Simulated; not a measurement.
Species: the lawrencium ion Lr8+. Configuration: [Rn] 5f9.

Method: scalar-relativistic Kohn-Sham, exchange-only LDA, spin-polarised, spherical densities, point nucleus; open shells are filled with parallel spins first (spin-orbit coupling, left out, can overturn this in heavy ions); computed with a radial shooting solver on a logarithmic mesh with Libxc functionals.

Energy parts (hartree):
part                   energy
total             -37503.4129
kinetic            46990.9213
electron-nucleus  -97182.3656
Hartree            13236.8019
exchange            -548.7706

Orbitals (lengths in bohr, moments of r in powers of bohr; r(max) is where P^2 peaks):
orbital  occ.  eigenvalue (hartree)    r(max)      <r^2>      <r>
1s up       1             -5672.958  0.006458  0.0001857  0.01138
1s down     1             -5672.958  0.006458  0.0001857  0.01138
2s up       1             -1113.944   0.04004   0.002735  0.04779
2s down     1             -1113.942   0.04004   0.002735  0.04779
2p up       3             -880.3300   0.03567   0.002642  0.04635
2p down     3             -880.3274   0.03567   0.002642  0.04635
3s up       1             -294.6299    0.1145    0.01762   0.1239
3s down     1             -294.5924    0.1145    0.01762   0.1239
3p up       3             -231.5008    0.1206    0.02001   0.1312
3p down     3             -231.4608    0.1206    0.02001   0.1312
3d up       5             -186.7816   0.09922    0.01686   0.1202
3d down     5             -186.7486   0.09921    0.01686   0.1202
4s up       1             -83.36439    0.2539    0.07951   0.2654
4s down     1             -83.33645    0.2539    0.07951   0.2654
4p up       3             -62.87970    0.2778    0.09669   0.2919
4p down     3             -62.85351    0.2778    0.09666   0.2918
4d up       5             -45.84990    0.2802     0.1043   0.3013
4d down     5             -45.82075    0.2802     0.1042   0.3013
4f up       7             -28.96671    0.2381    0.09716   0.2896
4f down     7             -28.92679    0.2382    0.09706   0.2895
5s up       1             -23.30390    0.5127     0.3173   0.5328
5s down     1             -23.18827    0.5122     0.3163   0.5320
5p up       3             -16.62664    0.5778     0.4128   0.6067
5p down     3             -16.48682    0.5769     0.4117   0.6058
5d up       5             -10.63281    0.6397     0.5393   0.6903
5d down     5             -10.48068    0.6385     0.5389   0.6898
5f up       7              -5.02962    0.7370     0.8639   0.8628
5f down     2              -4.88248    0.7365     0.8770   0.8682
6s up       1              -6.95012     1.033      1.327    1.093
6s down     1              -6.83257     1.036      1.343    1.100
6p up       3              -5.09866     1.220      1.887    1.303
6p down     3              -5.01464     1.227      1.920    1.315

The highest occupied level is 5f down at -132.86 eV. Summed over all electrons, <r^2> = 33.88 bohr^2, which gives a Langevin (diamagnetic) susceptibility term of -26.8 x 10^-6 cm^3/mol. The density falls to 0.001 e/bohr^3 at r = 2.70 bohr.

Cost: the calculation behind this took 0.37 s on one thread (processor not recorded).
